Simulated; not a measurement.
All-electron atom: the americium ion Am+ in [Rn] 5f7 7s1.

Method: scalar-relativistic Kohn-Sham, r2SCAN, spin-polarised, spherical densities, finite nucleus; open shells are filled with parallel spins first (spin-orbit coupling, left out, can overturn this in heavy ions); meta-GGA in the generalised Kohn-Sham scheme; Fermi nuclear charge, rms radius 5.9048 fm; computed with a radial shooting solver on a logarithmic mesh with Libxc functionals.

Energy parts (eV):
part                       energy
total                  -826403.32
kinetic                 984078.11
electron-nucleus      -2102687.65
Hartree                 305832.65
exchange-correlation    -13626.44

Orbitals (lengths in bohr, moments of r in powers of bohr; <r^-3> diverges for s and p1/2):
| orbital | occ. | eigenvalue (eV) | <1/r> | <r^-3> |
|---|---|---|---|---|
| 1s up | 1 | -125543.4 | 130.0 | - |
| 1s down | 1 | -125543.4 | 130.0 | - |
| 2s up | 1 | -23807.68 | 30.69 | - |
| 2s down | 1 | -23807.69 | 30.69 | - |
| 2p up | 3 | -19560.83 | 25.17 | 54530 |
| 2p down | 3 | -19560.83 | 25.17 | 54530 |
| 3s up | 1 | -6092.436 | 11.29 | - |
| 3s down | 1 | -6091.393 | 11.29 | - |
| 3p up | 3 | -4918.590 | 9.747 | 13420 |
| 3p down | 3 | -4917.498 | 9.748 | 13430 |
| 3d up | 5 | -3944.777 | 8.997 | 1443 |
| 3d down | 5 | -3943.949 | 8.998 | 1444 |
| 4s up | 1 | -1593.288 | 4.932 | - |
| 4s down | 1 | -1592.790 | 4.930 | - |
| 4p up | 3 | -1208.939 | 4.311 | 3592 |
| 4p down | 3 | -1208.617 | 4.309 | 3589 |
| 4d up | 5 | -836.8082 | 3.891 | 354.8 |
| 4d down | 5 | -836.4086 | 3.889 | 354.5 |
| 4f up | 7 | -449.6154 | 3.547 | 80.21 |
| 4f down | 7 | -448.7522 | 3.546 | 80.17 |
| 5s up | 1 | -363.8697 | 2.230 | - |
| 5s down | 1 | -360.9039 | 2.243 | - |
| 5p up | 3 | -244.2761 | 1.918 | 861.9 |
| 5p down | 3 | -240.0735 | 1.932 | 877.2 |
| 5d up | 5 | -121.0885 | 1.602 | 70.59 |
| 5d down | 5 | -115.8070 | 1.614 | 72.04 |
| 5f up | 7 | -10.1827 | 1.028 | 7.384 |
| 5f down | 0 | -4.9644 | 0.9866 | 6.935 |
| 6s up | 1 | -59.6133 | 0.9551 | - |
| 6s down | 1 | -55.0313 | 0.9325 | - |
| 6p up | 3 | -30.9103 | 0.7489 | 136.4 |
| 6p down | 3 | -27.7010 | 0.7269 | 125.0 |
| 7s up | 1 | -9.5311 | 0.3364 | - |

The highest occupied level is 7s up at -9.531 eV. The density falls to 0.001 e/bohr^3 at r = 4.51 bohr. The electron density at the nucleus is 8.749e+06 e/bohr^3 (large components only).

Run time: the run behind this needed 0.35 s (wall time) on one thread (processor not recorded).
